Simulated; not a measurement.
Species: At V. Configuration: [Hg] 6p0.75 6d0.25 (fractional occupations, a model configuration). Calculated with a radial shooting solver on a logarithmic mesh with Libxc functionals: Dirac Kohn-Sham, PBE, spin-unpolarised, spherical densities, finite nucleus; open shells fill j = l - 1/2 first; Fermi nuclear charge, rms radius 5.5391 fm.

Unscreened Slater integrals over Kohn-Sham orbitals (cm^-1). Large and small components are both included. Empty in this configuration: 6p3/2.

F0(6d3/2,6d3/2): 66944
F2(6d3/2,6d3/2): 36703
F0(6d3/2,6p1/2): 76671
G1(6d3/2,6p1/2): 35192
F0(6d3/2,6s1/2): 78687
G2(6d3/2,6s1/2): 20642
F0(6d3/2,5d5/2): 84122
F2(6d3/2,5d5/2): 21067
G2(6d3/2,5d5/2): 5692.0
G4(6d3/2,5d5/2): 4847.0
F0(6d3/2,6p3/2): 74812
F2(6d3/2,6p3/2): 37783
G1(6d3/2,6p3/2): 42227
G3(6d3/2,6p3/2): 26918
F0(6p1/2,6p1/2): 96951
F0(6p1/2,6s1/2): 102250
G1(6p1/2,6s1/2): 69916
F0(6p1/2,5d5/2): 115860
G3(6p1/2,5d5/2): 16153
F0(6p1/2,6p3/2): 92310
G2(6p1/2,6p3/2): 49215
F0(6s1/2,6s1/2): 108910
F0(6s1/2,5d5/2): 127220
G2(6s1/2,5d5/2): 26300
F0(6s1/2,6p3/2): 96573
G1(6s1/2,6p3/2): 58975
F0(5d5/2,5d5/2): 175970
F2(5d5/2,5d5/2): 93015
F4(5d5/2,5d5/2): 62716
F0(5d5/2,6p3/2): 107210
F2(5d5/2,6p3/2): 36348
G1(5d5/2,6p3/2): 12373
G3(5d5/2,6p3/2): 11388
F0(6p3/2,6p3/2): 88500
F2(6p3/2,6p3/2): 48883

The calculation behind this took 0.25 s of wall time on one thread (processor not recorded).
